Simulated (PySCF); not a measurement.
C₄H₁₁Si (SMILES [CH2][Si](C)(C)C), doublet, at a GFN2-xTB geometry; PySCF with M062X/6-31G, IEF-PCM(dimethylsulfoxide).

PySCF was given this input:
```python
from pyscf import gto, scf, dft, solvent

mol = gto.M(
    atom='''
C    -0.89316603   -0.12522547    1.68798980
Si   -0.03350158   -0.01384167    0.05345390
C     0.05534121    1.80944800   -0.53864912
C    -0.97820064   -1.03472091   -1.25096441
C     1.76525595   -0.64575329    0.21009109
H    -0.43140807    0.18786841    2.60810151
H    -1.89557321   -0.49955767    1.79805771
H     0.57693459    2.42770732    0.18481556
H     0.58285178    1.88775764   -1.48444498
H    -0.93735055    2.22608437   -0.67554642
H    -0.50397497   -0.97456819   -2.22609848
H    -1.02466487   -2.08325248   -0.97380821
H    -1.99805508   -0.67956725   -1.36142165
H     2.30758529   -0.08706313    0.96645292
H     1.79307214   -1.69376964    0.49155896
H     2.30422195   -0.54034611   -0.72682578
''',
    basis='6-31g',
    spin=1,
    verbose=4,
)

mf = dft.UKS(mol)
mf.xc = 'm062x'
mf = mf.PCM()
mf.with_solvent.method = 'IEF-PCM'
mf.with_solvent.eps = 46.826
mf.with_solvent.vdw_scale = 1.4
mf.kernel()
```

Task: Predict the main parts of the log of this PySCF run.

Result: 
```
PySCF version 2.14.0

[INPUT] verbose = 4
[INPUT] num. atoms = 16
[INPUT] num. electrons = 49
[INPUT] charge = 0
[INPUT] spin (= nelec alpha-beta = 2S) = 1
[INPUT] symmetry False subgroup None
[INPUT] Mole.unit = angstrom
[INPUT] Symbol           X                Y                Z      unit          X                Y                Z       unit  Magmom
[INPUT]  1 C     -0.893166030000  -0.125225470000   1.687989800000 AA   -1.687839180465  -0.236641842120   3.189838423059 Bohr   0.0
[INPUT]  2 Si    -0.033501580000  -0.013841670000   0.053453900000 AA   -0.063308810940  -0.026156965407   0.101013231290 Bohr   0.0
[INPUT]  3 C      0.055341210000   1.809448000000  -0.538649120000 AA    0.104579730302   3.419361156642  -1.017899314038 Bohr   0.0
[INPUT]  4 C     -0.978200640000  -1.034720910000  -1.250964410000 AA   -1.848531304474  -1.955339135261  -2.363980126478 Bohr   0.0
[INPUT]  5 C      1.765255950000  -0.645753290000   0.210091090000 AA    3.335850285259  -1.220296862137   0.397014621311 Bohr   0.0
[INPUT]  6 H     -0.431408070000   0.187868410000   2.608101510000 AA   -0.815243100227   0.355019842358   4.928597558965 Bohr   0.0
[INPUT]  7 H     -1.895573210000  -0.499557670000   1.798057710000 AA   -3.582114215963  -0.944027179726   3.397836628063 Bohr   0.0
[INPUT]  8 H      0.576934590000   2.427707320000   0.184815560000 AA    1.090248366888   4.587701945402   0.349250791958 Bohr   0.0
[INPUT]  9 H      0.582851780000   1.887757640000  -1.484444980000 AA    1.101430235415   3.567344929155  -2.805194459185 Bohr   0.0
[INPUT] 10 H     -0.937350550000   2.226084370000  -0.675546420000 AA   -1.771335822210   4.206689789475  -1.276597718230 Bohr   0.0
[INPUT] 11 H     -0.503974970000  -0.974568190000  -2.226098480000 AA   -0.952374666936  -1.841666968813  -4.206716453511 Bohr   0.0
[INPUT] 12 H     -1.024664870000  -2.083252480000  -0.973808210000 AA   -1.936335973763  -3.936776635521  -1.840230814753 Bohr   0.0
[INPUT] 13 H     -1.998055080000  -0.679567250000  -1.361421650000 AA   -3.775776882996  -1.284195985724  -2.572714058553 Bohr   0.0
[INPUT] 14 H      2.307585290000  -0.087063130000   0.966452920000 AA    4.360704207175  -0.164525471247   1.826331331086 Bohr   0.0
[INPUT] 15 H      1.793072140000  -1.693769640000   0.491558960000 AA    3.388415266188  -3.200760737703   0.928911808476 Bohr   0.0
[INPUT] 16 H      2.304221950000  -0.540346110000  -0.726825780000 AA    4.354348415711  -1.021106160374  -1.373501664473 Bohr   0.0

nuclear repulsion = 233.63767281281
number of shells = 49
number of NR pGTOs = 178
number of NR cGTOs = 71
basis = 6-31g
ecp = {}

******** <class 'pyscf.solvent._attach_solvent.PCMUKS'> ********
method = PCMUKS
initial guess = minao
damping factor = 0
level_shift factor = 0
DIIS = <class 'pyscf.scf.diis.CDIIS'>
diis_start_cycle = 1
diis_space = 8
diis_damp = 0
SCF conv_tol = 1e-09
SCF conv_tol_grad = None
SCF max_cycles = 50
direct_scf = True
direct_scf_tol = 1e-13
number electrons alpha = 25  beta = 24
XC library pyscf.dft.libxc version 7.1.2
    S. Lehtola, C. Steigemann, M. J. T. Oliveira, and M. A. L. Marques,  SoftwareX 7, 1–5 (2018)
XC functionals = m062x
    Y. Zhao and D. G. Truhlar,  Theor. Chem. Acc. 120, 215 (2008)
    Y. Zhao and D. G. Truhlar,  Theor. Chem. Acc. 120, 215 (2008)
radial grids:
    Treutler-Ahlrichs [JCP 102, 346 (1995); DOI:10.1063/1.469408] (M4) radial grids

becke partition: Becke, JCP 88, 2547 (1988); DOI:10.1063/1.454033
pruning grids: <function nwchem_prune>
grids dens level: 3
symmetrized grids: False
atomic radii adjust function: <function treutler_atomic_radii_adjust>
small_rho_cutoff = 0
******** <class 'pyscf.solvent.pcm.PCM'> (In testing) ********

WARN: PCM is an experimental feature. It is still in testing.
Features and APIs may be changed in the future.

lebedev_order = 29 (302 grids per sphere)
eps = 46.826
frozen = False
Set gradient conv threshold to 3.16228e-05
tot grids = 183544
PCM E_diel = -8.41591768455764e-05
Solvent Energy = -8.41591768455764e-05
init E= -448.537997191374

PCM E_diel = -0.00138486700085261
Solvent Energy = -0.00138486700085261
cycle= 1 E= -448.277696981768  delta_E= 0.26  |g|= 0.26  |ddm|= 2.29
PCM E_diel = -0.000614848937805329
Solvent Energy = -0.000614848937805329
cycle= 2 E= -448.296541783948  delta_E= -0.0188  |g|= 0.197  |ddm|= 0.38
PCM E_diel = -0.000836191695889484
Solvent Energy = -0.000836191695889484
cycle= 3 E= -448.317356530692  delta_E= -0.0208  |g|= 0.0209  |ddm|= 0.172
PCM E_diel = -0.000819278450797527
Solvent Energy = -0.000819278450797527
cycle= 4 E= -448.317724317992  delta_E= -0.000368  |g|= 0.00921  |ddm|= 0.041
PCM E_diel = -0.000807871269901387
Solvent Energy = -0.000807871269901387
cycle= 5 E= -448.317785704687  delta_E= -6.14e-05  |g|= 0.00236  |ddm|= 0.0105
PCM E_diel = -0.000806693341907767
Solvent Energy = -0.000806693341907767
cycle= 6 E= -448.317795561835  delta_E= -9.86e-06  |g|= 0.000459  |ddm|= 0.00813
PCM E_diel = -0.000806113490299546
Solvent Energy = -0.000806113490299546
cycle= 7 E= -448.31779587575  delta_E= -3.14e-07  |g|= 0.000233  |ddm|= 0.00152
PCM E_diel = -0.000806020017723408
Solvent Energy = -0.000806020017723408
cycle= 8 E= -448.317795908946  delta_E= -3.32e-08  |g|= 5.31e-05  |ddm|= 0.000273
PCM E_diel = -0.000806011617977786
Solvent Energy = -0.000806011617977786
cycle= 9 E= -448.31779591186  delta_E= -2.91e-09  |g|= 8.37e-06  |ddm|= 0.000106
PCM E_diel = -0.000806013830296503
Solvent Energy = -0.000806013830296503
cycle= 10 E= -448.317795911988  delta_E= -1.28e-10  |g|= 2.63e-06  |ddm|= 2.79e-05
PCM E_diel = -0.000806016897453763
Solvent Energy = -0.000806016897453763
Extra cycle  E= -448.317795911995  delta_E= -7.05e-12  |g|= 1.27e-06  |ddm|= 7.13e-06
converged SCF energy = -448.317795911995  <S^2> = 0.75392991  2S+1 = 2.0039261
```
